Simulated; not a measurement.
Species: the fermium ion Fm59+. Configuration: [Kr] 4d5.

All-electron calculation, non-relativistic Kohn-Sham, PBE, spin-polarised, spherical densities, point nucleus; open shells are filled with parallel spins first (spin-orbit coupling, left out, can overturn this in heavy ions); relativity is left out, which matters for an element this heavy. Program: a radial shooting solver on a logarithmic mesh with Libxc functionals.

Energy parts (eV):
part                       energy
total                  -776938.53
kinetic                 776873.12
electron-nucleus      -1691142.01
Hartree                 147175.53
exchange-correlation     -9845.17

Orbitals (lengths in bohr, moments of r in powers of bohr; <r^-3> diverges for s and p1/2; r(90%) holds 90 % of the orbital's charge):
[
 {"orbital": "1s up", "occ.": "1", "eigenvalue (eV)": "-122748.7", "r(90%)": "0.0268", "<1/r>": "99.44", "<r^2>": "0.0003051", "<r^-3>": "-"},
 {"orbital": "1s down", "occ.": "1", "eigenvalue (eV)": "-122748.4", "r(90%)": "0.0268", "<1/r>": "99.44", "<r^2>": "0.0003050", "<r^-3>": "-"},
 {"orbital": "2s up", "occ.": "1", "eigenvalue (eV)": "-24359.90", "r(90%)": "0.0964", "<1/r>": "23.68", "<r^2>": "0.004646", "<r^-3>": "-"},
 {"orbital": "2s down", "occ.": "1", "eigenvalue (eV)": "-24350.14", "r(90%)": "0.0964", "<1/r>": "23.68", "<r^2>": "0.004646", "<r^-3>": "-"},
 {"orbital": "2p up", "occ.": "3", "eigenvalue (eV)": "-23737.54", "r(90%)": "0.0855", "<1/r>": "23.73", "<r^2>": "0.003404", "<r^-3>": "36540"},
 {"orbital": "2p down", "occ.": "3", "eigenvalue (eV)": "-23729.97", "r(90%)": "0.0855", "<1/r>": "23.73", "<r^2>": "0.003403", "<r^-3>": "36560"},
 {"orbital": "3s up", "occ.": "1", "eigenvalue (eV)": "-8609.634", "r(90%)": "0.223", "<1/r>": "9.553", "<r^2>": "0.02682", "<r^-3>": "-"},
 {"orbital": "3s down", "occ.": "1", "eigenvalue (eV)": "-8604.078", "r(90%)": "0.222", "<1/r>": "9.563", "<r^2>": "0.02677", "<r^-3>": "-"},
 {"orbital": "3p up", "occ.": "3", "eigenvalue (eV)": "-8312.992", "r(90%)": "0.215", "<1/r>": "9.516", "<r^2>": "0.02430", "<r^-3>": "8716"},
 {"orbital": "3p down", "occ.": "3", "eigenvalue (eV)": "-8307.764", "r(90%)": "0.215", "<1/r>": "9.522", "<r^2>": "0.02426", "<r^-3>": "8724"},
 {"orbital": "3d up", "occ.": "5", "eigenvalue (eV)": "-7769.483", "r(90%)": "0.192", "<1/r>": "9.448", "<r^2>": "0.01816", "<r^-3>": "1595"},
 {"orbital": "3d down", "occ.": "5", "eigenvalue (eV)": "-7762.206", "r(90%)": "0.192", "<1/r>": "9.448", "<r^2>": "0.01815", "<r^-3>": "1595"},
 {"orbital": "4s up", "occ.": "1", "eigenvalue (eV)": "-4175.840", "r(90%)": "0.419", "<1/r>": "4.862", "<r^2>": "0.09953", "<r^-3>": "-"},
 {"orbital": "4s down", "occ.": "1", "eigenvalue (eV)": "-4157.206", "r(90%)": "0.420", "<1/r>": "4.850", "<r^2>": "0.09980", "<r^-3>": "-"},
 {"orbital": "4p up", "occ.": "3", "eigenvalue (eV)": "-4037.495", "r(90%)": "0.416", "<1/r>": "4.815", "<r^2>": "0.09681", "<r^-3>": "2957"},
 {"orbital": "4p down", "occ.": "3", "eigenvalue (eV)": "-4018.480", "r(90%)": "0.417", "<1/r>": "4.804", "<r^2>": "0.09709", "<r^-3>": "2941"},
 {"orbital": "4d up", "occ.": "5", "eigenvalue (eV)": "-3791.062", "r(90%)": "0.405", "<1/r>": "4.720", "<r^2>": "0.08898", "<r^-3>": "524.9"},
 {"orbital": "4d down", "occ.": "0", "eigenvalue (eV)": "-3771.224", "r(90%)": "0.405", "<1/r>": "4.715", "<r^2>": "0.08921", "<r^-3>": "524.0"},
 {"orbital": "5s up", "occ.": "0", "eigenvalue (eV)": "-2459.064", "r(90%)": "0.686", "<1/r>": "2.902", "<r^2>": "0.2757", "<r^-3>": "-"},
 {"orbital": "5s down", "occ.": "0", "eigenvalue (eV)": "-2451.508", "r(90%)": "0.687", "<1/r>": "2.895", "<r^2>": "0.2767", "<r^-3>": "-"},
 {"orbital": "5p up", "occ.": "0", "eigenvalue (eV)": "-2389.374", "r(90%)": "0.688", "<1/r>": "2.871", "<r^2>": "0.2754", "<r^-3>": "1313"},
 {"orbital": "5p down", "occ.": "0", "eigenvalue (eV)": "-2381.808", "r(90%)": "0.690", "<1/r>": "2.865", "<r^2>": "0.2765", "<r^-3>": "1307"}
]

The highest occupied level is 4d up at -3791.1 eV. The spin density at the nucleus is -10.29 e/bohr^3 (1s -2.22, 2s -9.46, 3s -15.64, 4s 17.04). The electron density at the nucleus is 7.243e+05 e/bohr^3. Virial ratio -V/T = 2.00008. Spin moment in Bohr magnetons: 5. Summed over all electrons, <r^2> = 1.637 bohr^2, which gives a Langevin (diamagnetic) susceptibility term of -1.3 x 10^-6 cm^3/mol. The density falls to 0.001 e/bohr^3 at r = 0.79 bohr. For comparison, the ionisation energy in NIST's Atomic Spectra Database is 3810 eV (theoretical). In exact Kohn-Sham theory the highest level is minus the ionisation energy, but local and semilocal functionals leave it too shallow, through self-interaction and a potential that decays too fast; potentials with the right tail come closer.

Cost: the run behind this needed 0.13 s of wall time on one thread (processor not recorded).
